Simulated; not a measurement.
Born–Oppenheimer molecular dynamics of BF2H7N2O (13 atoms, charge 0, multiplicity 1). It starts from a rough guess of a transition structure, not a stationary point.

All numbers below come from an electronic-structure code, UKS PBE/STO-3G.

```yaml
ensemble: NVE (velocity Verlet)
time_step: 0.5 fs
steps_asked: 150
starting_velocities_drawn_for: 1000 K
seed: 264012
```

Frames 5 fs apart, positions in Å, forces in eV/Å.

Velocities at 5.0 fs (Å/ps):

```
B -2.41 -1.72 -2.34
N 9.04 12.19 -4.49
F -2.58 -3.77 -3.67
F -6.67 8.79 0.68
H 10.24 -9.65 -13.95
O -3.47 -12.89 2.64
H 8.58 24.74 11.99
N 4.53 -0.64 4.66
H 34.78 -8.35 -12.49
H 6.49 5.77 31.99
H -10.79 3.23 19.36
H -22.21 -48.69 8.49
H 39.41 0.83 -8.04
```

```xyz
13
Properties=species:S:1:pos:R:3:forces:R:3 time_fs=5.0 energy_less_start_eV=0.433 T=695
B -1.364 0.213 -0.665 3.26 -0.88 2.22
N -0.279 -1.192 -0.308 -0.68 -0.71 1.14
F -1.501 0.305 -1.956 -0.26 0.40 -3.02
F -2.429 0.252 0.127 -0.88 -0.09 1.01
H 0.720 1.047 0.454 -0.41 -0.37 0.08
O -0.324 1.487 -0.128 1.56 0.71 -1.68
H 0.700 -0.642 0.599 0.45 -0.81 -1.14
N 1.520 0.108 1.069 0.11 0.58 -0.21
H -0.753 -1.988 0.338 0.53 1.53 -1.74
H 0.050 -1.747 -1.225 -0.67 1.08 1.77
H 0.059 2.051 -1.020 -1.11 -1.99 2.37
H 2.534 -0.061 0.617 -2.16 0.34 1.37
H 1.574 0.062 2.178 0.26 0.20 -2.17
13
Properties=species:S:1:pos:R:3:forces:R:3 time_fs=10.0 energy_less_start_eV=0.308 T=781
B -1.345 0.195 -0.653 1.21 -0.20 0.95
N -0.241 -1.126 -0.312 0.21 2.40 0.81
F -1.516 0.288 -1.990 0.06 0.19 -0.51
F -2.465 0.294 0.135 0.75 -0.54 -0.20
H 0.698 0.983 0.406 -0.32 0.12 0.39
O -0.333 1.420 -0.115 -0.26 -2.89 3.46
H 0.745 -0.636 0.554 -0.59 -0.46 0.16
N 1.534 0.112 1.084 -2.34 0.51 -2.78
H -0.601 -1.920 0.197 -1.87 -1.55 1.93
H 0.100 -1.680 -1.111 0.72 0.22 -1.87
H -0.046 1.966 -0.851 1.08 1.96 -3.15
H 2.386 -0.279 0.688 1.93 0.12 -1.30
H 1.758 0.085 2.075 -0.58 0.12 2.12
13
Properties=species:S:1:pos:R:3:forces:R:3 time_fs=15.0 energy_less_start_eV=0.413 T=708
B -1.301 0.174 -0.623 -1.38 0.95 -1.08
N -0.208 -1.048 -0.298 -1.57 -3.70 0.21
F -1.529 0.274 -2.030 0.65 -0.10 2.13
F -2.491 0.330 0.140 2.00 -1.04 -0.93
H 0.648 0.932 0.444 1.11 -0.07 0.33
O -0.337 1.335 -0.081 0.45 2.34 -2.11
H 0.706 -0.720 0.533 0.30 0.93 0.85
N 1.528 0.117 1.067 1.02 -1.69 -0.22
H -0.699 -1.915 0.232 0.79 1.58 -1.47
H 0.213 -1.504 -1.217 -0.87 0.70 1.38
H -0.072 1.974 -0.930 -0.44 -1.68 2.10
H 2.427 -0.359 0.618 -1.13 1.79 0.56
H 1.788 0.133 2.142 -0.92 -0.02 -1.77
13
Properties=species:S:1:pos:R:3:forces:R:3 time_fs=20.0 energy_less_start_eV=0.356 T=744
B -1.283 0.173 -0.612 -1.72 1.50 -0.93
N -0.196 -1.010 -0.275 -0.76 1.15 0.60
F -1.534 0.259 -2.046 0.85 -0.15 2.64
F -2.494 0.353 0.135 1.88 -1.26 -0.98
H 0.776 0.883 0.536 -0.73 0.59 -0.69
O -0.337 1.269 -0.058 0.47 1.03 1.01
H 0.693 -0.648 0.647 -0.27 -0.70 -1.13
N 1.522 0.101 1.038 -0.99 0.32 -0.43
H -0.749 -1.773 0.070 -1.07 -2.98 0.25
H 0.225 -1.228 -1.199 0.26 -0.97 -0.53
H -0.112 1.837 -0.843 0.49 1.16 -1.12
H 2.406 -0.123 0.566 1.12 0.12 -0.33
H 1.649 0.191 2.042 0.45 0.18 1.66
13
Properties=species:S:1:pos:R:3:forces:R:3 time_fs=25.0 energy_less_start_eV=0.361 T=742
B -1.302 0.202 -0.621 -1.13 0.63 -0.38
N -0.213 -0.981 -0.244 -3.56 -5.21 -2.04
F -1.529 0.242 -2.030 0.75 0.05 1.86
F -2.474 0.360 0.117 0.74 -0.98 -0.47
H 0.788 0.925 0.513 -0.35 -0.88 0.27
O -0.328 1.228 -0.031 0.63 4.34 -2.21
H 0.658 -0.694 0.566 0.67 -0.27 -0.02
N 1.512 0.092 1.009 1.55 1.45 0.89
H -0.817 -1.952 -0.144 1.86 1.95 0.04
H 0.255 -1.142 -1.214 -0.16 -0.06 0.97
H -0.084 1.847 -0.856 -0.32 -0.45 1.27
H 2.489 0.151 0.526 -1.13 -0.31 1.21
H 1.583 0.261 2.080 0.45 -0.27 -1.40
13
Properties=species:S:1:pos:R:3:forces:R:3 time_fs=30.0 energy_less_start_eV=0.172 T=873
B -1.341 0.245 -0.638 1.47 -0.21 0.53
N -0.279 -1.018 -0.237 1.49 0.02 -1.53
F -1.515 0.226 -1.992 0.33 0.34 -0.26
F -2.446 0.355 0.095 -1.52 -0.45 0.85
H 0.708 0.820 0.525 0.15 0.06 0.12
O -0.315 1.237 -0.023 -0.64 3.01 -1.76
H 0.720 -0.810 0.471 -0.38 0.41 0.78
N 1.518 0.100 0.988 0.83 0.08 -0.12
H -0.630 -1.960 -0.329 -1.47 -2.78 0.80
H 0.300 -1.072 -1.129 0.00 0.51 -0.43
H -0.063 1.914 -0.771 -0.08 -0.29 0.62
H 2.472 0.397 0.660 0.24 -0.42 -0.58
H 1.602 0.296 2.004 -0.42 -0.28 0.98
13
Properties=species:S:1:pos:R:3:forces:R:3 time_fs=35.0 energy_less_start_eV=0.399 T=714
B -1.352 0.285 -0.643 2.23 -0.60 1.32
N -0.331 -1.082 -0.256 2.45 -2.39 -0.30
F -1.497 0.214 -1.957 0.09 0.58 -2.28
F -2.436 0.345 0.082 -2.51 -0.06 1.66
H 0.646 0.744 0.557 0.58 1.20 -0.31
O -0.312 1.285 -0.033 -1.18 0.38 -0.09
H 0.719 -0.853 0.523 -0.84 0.09 -0.47
N 1.538 0.112 0.974 0.16 -0.24 1.73
H -0.605 -2.188 -0.333 0.28 2.60 0.14
H 0.323 -0.950 -1.124 -0.86 -0.81 0.29
H -0.029 2.006 -0.678 0.21 0.30 -0.56
H 2.483 0.521 0.687 -0.42 -0.66 -0.36
H 1.551 0.259 2.041 -0.16 -0.39 -0.78
13
Properties=species:S:1:pos:R:3:forces:R:3 time_fs=40.0 energy_less_start_eV=0.344 T=753
B -1.319 0.312 -0.621 0.04 -0.53 0.76
N -0.343 -1.166 -0.276 2.22 4.13 0.90
F -1.476 0.210 -1.948 0.29 0.58 -1.51
F -2.455 0.333 0.089 -0.72 -0.02 0.87
H 0.714 0.879 0.546 0.76 -0.94 0.60
O -0.326 1.343 -0.047 0.60 2.34 -1.00
H 0.544 -0.865 0.485 0.28 0.10 -0.46
N 1.554 0.118 0.978 -2.21 0.13 -1.09
H -0.602 -2.139 -0.296 -0.98 -2.48 -0.04
H 0.223 -0.973 -1.140 0.22 -1.02 -0.67
H 0.037 2.144 -0.675 -1.27 -2.05 0.73
H 2.477 0.527 0.627 -0.09 -0.68 0.83
H 1.470 0.149 2.028 0.86 0.45 0.08
13
Properties=species:S:1:pos:R:3:forces:R:3 time_fs=45.0 energy_less_start_eV=0.164 T=881
B -1.283 0.330 -0.583 -1.40 0.21 -0.65
N -0.330 -1.212 -0.289 -0.70 -1.13 -1.89
F -1.453 0.212 -1.957 0.46 0.61 0.37
F -2.483 0.321 0.107 1.06 -0.17 0.03
H 0.887 0.903 0.628 -1.69 1.02 -0.54
O -0.339 1.415 -0.062 -0.71 -2.54 2.61
H 0.472 -0.853 0.394 1.55 -0.33 0.64
N 1.538 0.119 0.971 0.48 -1.32 0.79
H -0.708 -2.273 -0.250 0.66 2.42 0.65
H 0.156 -1.210 -1.260 -0.27 -0.15 0.89
H -0.064 2.079 -0.715 0.40 1.56 -2.56
H 2.514 0.415 0.690 0.12 -0.39 0.00
H 1.547 0.133 2.035 0.04 0.20 -0.34
13
Properties=species:S:1:pos:R:3:forces:R:3 time_fs=50.0 energy_less_start_eV=0.074 T=943
B -1.276 0.345 -0.559 -1.57 -1.67 -1.18
N -0.314 -1.253 -0.322 1.58 2.04 0.85
F -1.423 0.223 -1.962 0.37 1.01 1.37
F -2.498 0.306 0.126 1.76 -0.10 -0.36
H 0.812 1.014 0.622 0.49 -1.08 -0.65
O -0.353 1.475 -0.060 0.15 1.28 -2.68
H 0.667 -0.903 0.381 -0.73 0.25 -0.52
N 1.518 0.107 0.968 0.72 0.28 0.89
H -0.794 -2.133 -0.029 -0.54 -0.48 0.63
H 0.060 -1.511 -1.281 -0.02 0.21 -0.02
H -0.200 2.041 -1.019 0.01 -1.68 2.90
H 2.582 0.208 0.744 -1.32 0.15 -0.76
H 1.638 0.163 2.040 -0.90 -0.21 -0.47
13
Properties=species:S:1:pos:R:3:forces:R:3 time_fs=55.0 energy_less_start_eV=0.085 T=937
B -1.302 0.328 -0.558 -0.17 -1.10 -0.44
N -0.282 -1.268 -0.339 -0.90 -0.17 1.86
F -1.389 0.247 -1.951 -0.01 0.94 0.92
F -2.493 0.291 0.141 1.32 -0.31 -0.32
H 0.791 0.939 0.482 0.30 -0.45 0.31
O -0.370 1.537 -0.077 -1.02 -3.14 3.12
H 0.732 -0.910 0.291 -0.86 0.44 0.41
N 1.501 0.094 0.974 -1.53 -0.34 -1.63
H -0.904 -2.009 0.249 1.61 1.39 -1.44
H -0.040 -1.742 -1.283 -0.47 0.34 0.82
H -0.272 1.831 -0.987 1.45 1.88 -3.62
H 2.489 0.061 0.629 0.40 0.50 -0.10
H 1.553 0.154 2.022 -0.12 0.03 0.12
13
Properties=species:S:1:pos:R:3:forces:R:3 time_fs=60.0 energy_less_start_eV=0.377 T=732
B -1.330 0.290 -0.570 1.78 0.83 -0.23
N -0.255 -1.272 -0.333 -1.86 1.83 0.87
F -1.356 0.281 -1.930 -0.51 0.41 -0.48
F -2.471 0.271 0.153 0.17 -0.65 0.16
H 0.818 0.797 0.400 -0.94 1.81 0.56
O -0.396 1.569 -0.088 0.81 -1.79 -3.70
H 0.634 -0.834 0.264 1.15 -0.27 0.27
N 1.464 0.074 0.954 0.00 -1.34 -1.25
H -0.830 -1.725 0.404 -0.43 -1.06 0.40
H -0.226 -1.930 -1.157 0.35 0.14 0.03
H -0.114 1.807 -1.164 -0.53 -0.43 3.22
H 2.435 0.010 0.493 -0.64 0.37 1.38
H 1.431 0.152 2.025 0.63 0.15 -1.24
```

Of the whole run (75 fs, mean temperature of the second half 844 K): The conserved energy stayed within 0.82 meV per atom of its start (net change -0.62 meV per atom), so the integration is sound. A run of 0.075 ps of so small a system gives no equilibrium averages. The orbitals stay closed-shell, which can raise the energy where a bond breaks towards radicals; this wasn't checked here. Limits of this set-up: minimal basis.

Run time: 15 min on 1 thread of Arm Neoverse N1, with other jobs on the host, peak memory 0.12 GiB.
